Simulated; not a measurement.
Cost and result up the ladder for C₂₀H₂₈B (49 atoms). Total charge 0; doublet. Geometry: PBE-D4/def2-SVP.

```xyz
49

B     2.216   -2.586    0.479
C     1.826   -0.450   -2.874
C     1.902   -0.764    2.360
C    -0.089   -2.139    1.707
C    -0.041   -0.550   -0.310
C    -2.235   -1.044    1.034
C    -0.307    0.411    1.827
C    -2.421    0.243   -1.054
C     1.271    0.280    0.089
C     1.513    1.892   -1.933
C    -0.498    1.759   -0.363
C    -0.502    0.545   -2.611
C    -2.500    1.461    1.148
C     1.444   -2.091    1.739
C     0.996    0.791   -2.884
C     1.216    0.402    1.631
C    -0.710   -0.878    1.066
C    -0.904    0.472   -1.124
C    -2.903    0.176    0.396
C    -0.971    1.629    1.117
C     1.033    1.697   -0.489
H     3.395   -2.305    0.332
H     1.713   -3.394   -0.285
H     1.398   -1.414   -3.192
H     2.921   -0.386   -2.776
H     3.004   -0.657    2.285
H     1.642   -0.715    3.441
H    -0.440   -3.032    1.148
H    -0.499   -2.227    2.739
H     0.177   -1.465   -0.896
H    -2.507   -1.964    0.471
H    -2.595   -1.194    2.076
H    -0.614    0.385    2.896
H    -2.688   -0.696   -1.587
H    -2.927    1.069   -1.601
H     2.214   -0.177   -0.277
H     2.623    1.925   -1.961
H     1.161    2.884   -2.290
H    -0.937    2.675   -0.818
H    -0.830   -0.388   -3.121
H    -1.091    1.369   -3.070
H    -2.857    1.413    2.200
H    -2.992    2.343    0.683
H     1.816   -2.945    2.383
H     1.065    1.208   -3.925
H     1.676    1.355    1.965
H    -4.007    0.060    0.422
H    -0.680    2.555    1.661
H     1.525    2.461    0.148
```

The program on 2 threads of AMD EPYC 7R13 on a shared host and a share (18 GiB) of an NVIDIA H100 80GB HBM3. Times are rough, and most runs start from the orbitals of an earlier one. PBE0-D4/def2-TZVP serves as the yardstick here, not as an exact answer. Differences are given only for rows in sets of like size (and for xTB, whose basis is part of the method), since another set adds its own error. Binding counts from free atoms at the same level (B doublet, C triplet, H doublet; other spins of the atoms weren't run), without zero-point energy or a counterpoise term.

Correlated methods freeze 21 core orbitals. The rows differ in basis, and correlated rows in double-zeta sets carry the largest basis error. Single mean-field runs in def2-SVP, def2-TZVP are fitted with def2-universal-jkfit.

Correlated methods converge slowly with the basis, most of all in double-zeta sets.

```csv
level,functions,wall time,binding energy per atom (eV),difference from PBE0-D4/def2-TZVP (eV)
HF/STO-3G,133,9 s,4.33,–
MP2/def2-SVP,434,12 s,4.53,–
PBE0-D4/def2-SVP,434,12 s,4.74,–
PBE-D4/def2-SVP,434,13 s,4.80,–
BLYP-D4/def2-TZVP,819,16 s,4.56,-0.11
PBE-D4/def2-TZVP,819,17 s,4.72,0.05
r2SCAN-D4/def2-TZVP,819,17 s,4.62,-0.05
r2SCANh-D4/def2-TZVP,819,18 s,4.60,-0.07
PBE0-D4/def2-TZVP (with forces),819,20 s,4.67,0.00
```
